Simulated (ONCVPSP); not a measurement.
**C: ONCV pseudisation with PBEsol, non-relativistic reference atom.**

Input for ONCVPSP 4.0.1:

```
# ATOM AND REFERENCE CONFIGURATION
# atsym  z   nc   nv     iexc    psfile
  C 6.00    1    1  -116133      upf
#
#   n    l    f
    1    0    2.00
    2    0    1.00
#
# PSEUDOPOTENTIAL AND OPTIMIZATION
# lmax
    1
#
#   l,   rc,      ep,       ncon, nbas, qcut
    0    1.10    0.00    4    7    7.00
    1    1.00    0.24    5    8    6.70
#
# LOCAL POTENTIAL
# lloc, lpopt,  rc(5),   dvloc0
    4    5    0.65    3.00
#
# VANDERBILT-KLEINMAN-BYLANDER PROJECTORs
# l, nproj, debl
    0    2    3.30
    1    2    1.90
#
# MODEL CORE CHARGE
# icmod, fcfact, rcfact
    0    0.00    0.00
#
# LOG DERIVATIVE ANALYSIS
# epsh1, epsh2, depsh
   -4.00    5.00    0.02
#
# OUTPUT GRID
# rlmax, drl
    6.00    0.01
#
# TEST CONFIGURATIONS
# ncnf
    4
# nvcnf
#   n    l    f
    2
    2    0    2.00
    2    1    2.00
#
    2
    2    0    2.00
    2    1    1.00
#
    1
    2    0    2.00
#
    2
    2    0    0.00
    2    1    4.00
#
```

Command:

```bash
oncvpspnr.x < C.dat > C.out
```

Output (shortened: citation, most of the input echo, consistency checks and plot data are left out):

```
ONCVPSP  (Optimized Norm-Conservinng Vanderbilt PSeudopotential)
scalar-relativistic version 4.0.1

#   n    l    f        energy (Ha)
    1    0    2.00    -1.2136547E+01
    2    0    1.00    -2.0509147E+00

Reference configufation results
  iterations    24
  all-electron total energy (Ha)   -3.45356656D+01

Begin loop to  construct optimized pseudo wave functions
and semi-local pseudopoentials for all angular momenta

   Wellstate for l =  0  n =  5
     eigenvalue =   1.2491
     asymptotic potential =   1.7491
     half-point radius =  3.7246

Calculating optimized projector #   1

 for l=   0

    Fraction of norm inside rc  0.395003
    Optimizing pswf for qcut=   6.98 a_B^-1,  ecut=  24.39 Ha
    Residual kinetic energy error=  4.10D-04 Ha

    Energy error per electron        Cutoff
         Ha          eV             Ha
         0.01000     0.27211       15.09
         0.00100     0.02721       21.77
         0.00010     0.00272       46.03
         0.00001     0.00027       93.21

Calculating optimized projector #   2

 for l=   0

    Fraction of norm inside rc  0.031935
    Optimizing pswf for qcut=   6.98 a_B^-1,  ecut=  24.39 Ha
    Residual kinetic energy error=  2.08D-04 Ha

    Energy error per electron        Cutoff
         Ha          eV             Ha
         0.01000     0.27211       12.13
         0.00100     0.02721       19.89
         0.00010     0.00272       27.63
         0.00001     0.00027      116.00

WARNING wellstate: moderately localized bound state found for n= 2 l=  1
WARNING scattering state with energy  0.05000000
WARNING will be used for the first projector

   Wellstate for l =  1  n =  4
     eigenvalue =   0.0500
     asymptotic potential =   0.5500
     half-point radius =  3.8954

   Wellstate for l =  1  n =  5
     eigenvalue =   1.9500
     asymptotic potential =   2.4500
     half-point radius =  3.0802

Calculating optimized projector #   1

 for l=   1

    Fraction of norm inside rc  0.045915
    Optimizing pswf for qcut=   6.68 a_B^-1,  ecut=  22.33 Ha
    Residual kinetic energy error=  7.96D-03 Ha

    Energy error per electron        Cutoff
         Ha          eV             Ha
         0.01000     0.27211       20.88
         0.00100     0.02721       72.15
         0.00010     0.00272      171.14
         0.00001     0.00027      200.45

Calculating optimized projector #   2

 for l=   1

    Fraction of norm inside rc  0.032650
    Optimizing pswf for qcut=   6.68 a_B^-1,  ecut=  22.33 Ha
    Residual kinetic energy error=  1.27D-02 Ha

    Energy error per electron        Cutoff
         Ha          eV             Ha
         0.01000     0.27211       23.67
         0.00100     0.02721       37.03
         0.00010     0.00272      176.39
         0.00001     0.00027      252.37

Construct Vanderbilt / Kleinmman-Bylander projectors

B matrix Hermiticity error, ll=   0
   1   2    4.7553E-09

  Orthonormal projector coefficients  8.1026E+00  1.0468E+00

B matrix Hermiticity error, ll=   1
   1   2    6.0919E-11

  Orthonormal projector coefficients -6.5672E+01 -3.8140E+00

Pseudoatom total energy   -2.314930

Diagnostic tests using Vanderbilt-Kleinman-Bylander pseudopotentials
  1 or more projectors used as specified by nproj input data

   l    rcore       rmatch      e in        delta e   norm test  slope test

   0   1.1035545   1.1370608  -2.0509147   0.0000000   1.0000000   1.0000001
   0   1.1035545   1.1370608   1.2490853  -0.0000000   1.0000000   1.0000000

   1   1.0028271   1.0332751   0.0500000   0.0000000   1.0000000   1.0000000
   1   1.0028271   1.0332751   1.9500000   0.0000000   1.0000000   1.0000000

 Testing for bound ghosts
   n   l    E NL Schr. Eq   E Basis Diag.   E Cutoff

   1   0       -2.050915       -2.040545    153.27

   2   1       -1.755819       -1.731178    303.35

 Testing for highly-localized positive-energy ghosts
       l    <radius>/rc     E Basis Diag.   E Cutoff

       1        0.711611      105.149579    303.35  WARNING - GHOST(+)

Test configuration 0

   n   l     f        eae           eps        diff
   1   0  2.0000  -12.13654725
   2   0  1.0000   -2.05091473   -2.05091473    0.00D+00

    Total energies and differences
      AE_ref= -3.45356656D+01  AE_tst= -3.45356656D+01  dif=  0.00D+00
      PS_ref= -2.31493043D+00  PS_tst= -2.31493043D+00  dif=  4.44D-16
      PSP excitation error= -4.44D-16

Test configuration 1

   n   l     f        eae           eps        diff
   1   0  2.0000   -9.99301623
   2   0  2.0000   -0.50113626   -0.49953466    1.60D-03
   2   1  2.0000   -0.19244573   -0.19441262   -1.97D-03

    Total energies and differences
      AE_ref= -3.45356656D+01  AE_tst= -3.75769216D+01  dif= -3.04D+00
      PS_ref= -2.31493043D+00  PS_tst= -5.36927758D+00  dif= -3.05D+00
      PSP excitation error=  1.31D-02

Test configuration 2

   n   l     f        eae           eps        diff
   1   0  2.0000  -10.54342489
   2   0  2.0000   -0.94101341   -0.94239097   -1.38D-03
   2   1  1.0000   -0.62143768   -0.62749313   -6.06D-03

    Total energies and differences
      AE_ref= -3.45356656D+01  AE_tst= -3.71803097D+01  dif= -2.64D+00
      PS_ref= -2.31493043D+00  PS_tst= -4.96869278D+00  dif= -2.65D+00
      PSP excitation error=  9.12D-03

Test configuration 3

   n   l     f        eae           eps        diff
   1   0  2.0000  -11.28167380
   2   0  2.0000   -1.47586036   -1.47869185   -2.83D-03

    Total energies and differences
      AE_ref= -3.45356656D+01  AE_tst= -3.62975206D+01  dif= -1.76D+00
      PS_ref= -2.31493043D+00  PS_tst= -4.07857410D+00  dif= -1.76D+00
      PSP excitation error=  1.79D-03

Test configuration 4

psatom: WARNING lschvkbb convergence error n,l,iter=   2   1  51
ea(ii),et,emin,emax -2.988991E-01 -2.690092E-01 -2.690092E-01 -2.690092E-01
run_config: WARNING for fully non-local PS atom, stg. 2
 WARNING no output for configuration 5
```

oncvpspnr.x prints “scalar-relativistic version” in its banner although the run is non-relativistic.

The run took about 3.4 s on one core of a shared server CPU.
